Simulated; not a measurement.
The numbers below are computed, except where a source is named.
Species: the nickel ion Ni3.25+. Configuration: [Ar] 3d(up 3.75, down 3) (fractional occupations, a model configuration). Code: a radial shooting solver on a logarithmic mesh with Libxc functionals. Model: scalar-relativistic Kohn-Sham, BLYP, spin-polarised, spherical densities, finite nucleus; Fermi nuclear charge, rms radius 3.7757 fm.

Radial electron density D(r) = 4 pi r^2 rho(r):

```
   r/bohr * D(r) (the largest magnitude, 37.9, reaches the edge; | marks zero)
 0.004107 |   *
 0.005221 |     *
 0.006637 |        *
 0.008437 |            *
  0.01073 |                 *
  0.01363 |                        *
   0.0172 |                               *
  0.02186 |                                       *
  0.02779 |                                             *
  0.03533 |                                                *
  0.04491 |                                               *
  0.05709 |                                           *
  0.07258 |                                       *
  0.09153 |                                       *
   0.1164 |                                             *
   0.1479 |                                                     *
    0.188 |                                                      *
    0.239 |                                            *
   0.3039 |                             *
   0.3832 |                      *
   0.4872 |                         *
   0.6193 |                            *
   0.7873 |                        *
    1.001 |               *
    1.272 |      *
    1.605 |  *
     2.04 |*
    2.593 *
    3.297 *
```

D(r) has 3 maxima, at r = 0.0377, 0.171, 0.619 bohr, and minima at 0.0812, 0.396 bohr, inside which lie 2.10, 10.76 electrons.

The calculation behind this took 0.13 s (wall time) on one thread (processor not recorded).
